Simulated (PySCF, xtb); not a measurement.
CH8FNSi2, SMILES N[SiH2]C[SiH2]F.

GFN2-xTB (xtb 6.7.1) at its own geometry gives an orbital gap of 5.76 eV and a dipole moment of 2.97 D.

Geometry: PBE0-D3(BJ)/def2-SVP. This is a generated structure with no PubChem entry under its InChIKey; it may be hypothetical. The values are those of a single conformer.

Problem. What does HF/def2-TZVP (PySCF) give? (An estimate is asked for; the answer gives what the named calculation found.)

Solution. gap 14.06 eV (levels -11.04 and 3.02 eV), dipole 2.81 D.
